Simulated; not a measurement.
Task: These are the eigenvalues of the occupied orbitals of an atom or ion with whole-number occupations (eV). Calculated with a radial shooting solver on a logarithmic mesh with Libxc functionals: Dirac Kohn-Sham, RPBE, spin-unpolarised, spherical densities, finite nucleus; Fermi nuclear charge, rms radius of each element as measured or else 0.836 A^(1/3) + 0.57 fm.

| orbital | eigenvalue |
|---|---|
| 1s1/2 | -103915.6 |
| 2s1/2 | -19089.49 |
| 2p1/2 | -18393.33 |
| 2p3/2 | -15318.58 |
| 3s1/2 | -4743.664 |
| 3p1/2 | -4424.771 |
| 3p3/2 | -3724.875 |
| 3d3/2 | -3207.014 |
| 3d5/2 | -3061.852 |
| 4s1/2 | -1172.835 |
| 4p1/2 | -1030.633 |
| 4p3/2 | -852.4855 |
| 4d3/2 | -622.4009 |
| 4d5/2 | -589.2997 |
| 4f5/2 | -288.1713 |
| 4f7/2 | -279.9411 |
| 5s1/2 | -253.3676 |
| 5p1/2 | -200.4446 |
| 5p3/2 | -161.4161 |
| 5d3/2 | -84.4270 |
| 5d5/2 | -78.8790 |
| 6s1/2 | -46.8777 |
| 6p1/2 | -32.8145 |
| 6p3/2 | -27.0540 |

Which element is it, and in what charge state? The configuration may be excited. Open shells, if any, fill j = l - 1/2 first.

Result: Z = 88, radium, charge +2: Ra2+ in [Rn]. The list shows which subshells hold electrons but not how many an open one holds; the 1s level, -3818.8 hartree, gives Z - s = 87.4 by -(Z - s)^2/2, which with screening and relativity narrows Z to a few neighbours, and the depths of the outer levels then fix element, charge and occupations together.

Time and hardware: the calculation behind this took 0.18 s of wall time on one thread (processor not recorded).
